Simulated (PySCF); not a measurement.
Unrelated species, one level of theory. The calculation used PySCF 2.14.0, density-fitted response routines, TDDFT B3LYP/def2-SVPD, vertical, gas phase, core orbitals frozen in the response. Geometries: GFN2-xTB; one conformer of each isolated species. Triplets are in the Tamm–Dancoff approximation.

**Question.** Rank by computed lowest triplet energy, lowest first.
A. `PP1CC=CC1`
B. `O=C1CSC[C@@H]1F`
C. `CC(=O)c1ccnnn1`
D. `F[C@H]1C[SiH2]SCS1`
E. `[SiH3]O[C@@H]1SC[C@H]1S`

**Answer.** C (2.34 eV), B (3.59 eV), E (4.14 eV), A (4.32 eV), D (4.66 eV).

```
                 SMILES  T1 (eV)  gap (eV)  LUMO (eV)  S1 (eV)  HOMO (eV)    S1 mainly
         CC(=O)c1ccnnn1     2.34      3.96      -3.15     2.80      -7.11    H→L (99%)
        O=C1CSC[C@@H]1F     3.59      5.11      -1.77     4.02      -6.88    H→L (67%)
[SiH3]O[C@@H]1SC[C@H]1S     4.14      5.85      -0.63     4.58      -6.48    H→L (80%)
              PP1CC=CC1     4.32      6.02      -0.10     5.13      -6.12  H→L+1 (99%)
     F[C@H]1C[SiH2]SCS1     4.66      6.12      -0.35     5.07      -6.48    H→L (95%)
```

H and L stand for HOMO and LUMO.

- `CC(=O)c1ccnnn1`: Löwdin shares by element: HOMO nitrogen 86%, carbon 5% or more; LUMO carbon 32% or more, oxygen 16%, nitrogen 16% or more (atoms not listed hold the other 37%).
- `O=C1CSC[C@@H]1F`: Löwdin shares by element: HOMO sulfur 67%, carbon 19% or more; LUMO carbon 53% or more, oxygen 30% (atoms not listed hold the other 16%).
- `[SiH3]O[C@@H]1SC[C@H]1S`: Löwdin shares by element: HOMO sulfur 70% or more, carbon 17% or more; LUMO sulfur 48%, carbon 11% or more, silicon 8% (atoms not listed hold the other 33%).
- `PP1CC=CC1`: Löwdin shares by element: HOMO phosphorus 78%, carbon 11% or more; LUMO (one of a set within 0.03 eV) phosphorus 59%, carbon 15% or more (atoms not listed hold the other 26%).
- `F[C@H]1C[SiH2]SCS1`: Löwdin shares by element: HOMO sulfur 80%, silicon 4%, carbon 4% or more; LUMO sulfur 54%, carbon 13% or more, silicon 9% (atoms not listed hold the other 24%).

Time and hardware: 5 timed runs behind this (TDDFT B3LYP/def2-SVPD; inputs of 12 to 15 atoms) needed 38 to 62 s of wall time each (median 51 s), on one thread of various Arm Neoverse and Intel Xeon processors (where recorded). Some hosts were shared, so the times are rough.
